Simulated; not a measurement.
Fm96+, 4 electrons, occupied as [He] 2s2. All-electron calculation, scalar-relativistic Kohn-Sham, r2SCAN, spin-polarised, spherical densities, finite nucleus; meta-GGA in the generalised Kohn-Sham scheme; Fermi nuclear charge, rms radius 5.89 fm (estimated from 0.836 A^(1/3) + 0.57 fm). Program: a radial shooting solver on a logarithmic mesh with Libxc functionals.

Unscreened Slater integrals over Kohn-Sham orbitals (eV). They are taken over the spin-up orbitals.

| integral | value |
|---|---|
| F0(2s,2s) | 506.83 |
| F0(2s,1s) | 729.87 |
| G0(2s,1s) | 83.167 |
| F0(1s,1s) | 2201.7 |

Cost: the calculation behind this took 0.07 s (wall time) on one thread (processor not recorded).
